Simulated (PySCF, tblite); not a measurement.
Isomers of C5H10N2OSi. Method: GFN2-xTB as coded in tblite; computed harmonic values from a numerical Hessian at the method's own geometry, unscaled. This tight-binding method is rough: wavenumbers can miss measured ones by several per cent, in bad cases by 10 to 20. Modes of hydrogen on silicon can be 10 to 20 % off. One conformer each.

Electronic energies: PBE0/pcSseg-1 single points on the GFN2-xTB geometries (PySCF, gas phase).

```
                   SMILES  electronic energy, lowest = 0 (kJ/mol)
CN(C=O)[C@@H]1C=N[SiH2]C1                                   111.7
        N[SiH](N)Cc1ccco1                                     0.0
     CCN([SiH2]C#N)C(C)=O                                    45.2
```

Question: How do GFN2-xTB zero-point energies change the relative energies?

Answer: 
```tsv
SMILES	ZPE (kJ/mol)	of it from modes above 1550 cm⁻¹	electronic (kJ/mol)	with ZPE, lowest = 0 (kJ/mol)	lowest mode (cm⁻¹)	rings
N[SiH](N)Cc1ccco1	382.9	199.1	0.0	0.0	27	1
CCN([SiH2]C#N)C(C)=O	376.8	195.7	45.2	39.1	53	0
CN(C=O)[C@@H]1C=N[SiH2]C1	378.9	189.9	111.7	107.6	22	1
```

The zero-point energies span 6.1 kJ/mol, from `CCN([SiH2]C#N)C(C)=O` to `N[SiH](N)Cc1ccco1`. The order is unchanged.

Question: And how do the electronic energies of GFN2-xTB itself compare?

Answer: `N[SiH](N)Cc1ccco1` 0.0; `CCN([SiH2]C#N)C(C)=O` 44.3; `CN(C=O)[C@@H]1C=N[SiH2]C1` 37.4 kJ/mol, lowest = 0. Against the energies above, taken from the same isomer `N[SiH](N)Cc1ccco1`, the largest difference is 74.3 kJ/mol.

Wall times with 19 atoms in the input: PBE0/pcSseg-1 NMR shielding in PySCF (3 runs), 45 to 93 s each. They ran on one thread of Arm Neoverse N1 or Arm Neoverse V1. The hosts were shared with other jobs.
